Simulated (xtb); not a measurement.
The xtb input:
```
$ xtb mol.xyz --gfn 2 --uhf 1 --etemp 1000 --json

# file mol.xyz
8

C      1.23502532     0.24455616     0.01838295
C     -0.02845231    -0.48036327     0.20825019
O     -1.17010918     0.18511102    -0.27092783
H      1.25698436     1.18291950    -0.49910586
H      2.15143949    -0.18706696     0.36554836
H     -0.01490920    -1.44991849    -0.31657984
H     -0.16026187    -0.72702926     1.28348887
H     -1.11181731     1.11504965    -0.02572778
```

### Question
What does this run give for the partial charges in atom order, total energy (a free energy at this electronic temperature), dipole moment?

### Answer

```
Property                                                                                                                       Result
-----------------------------------------------------------  ------------------------------------------------------------------------
partial charges in atom order                                C1 -0.14, C2 0.09, O3 -0.44, H4 0.05, H5 0.04, H6 0.07, H7 0.04, H8 0.29
total energy (a free energy at this electronic temperature)                                                               -10.7933 Eh
dipole moment                                                                                                                  1.58 D
```
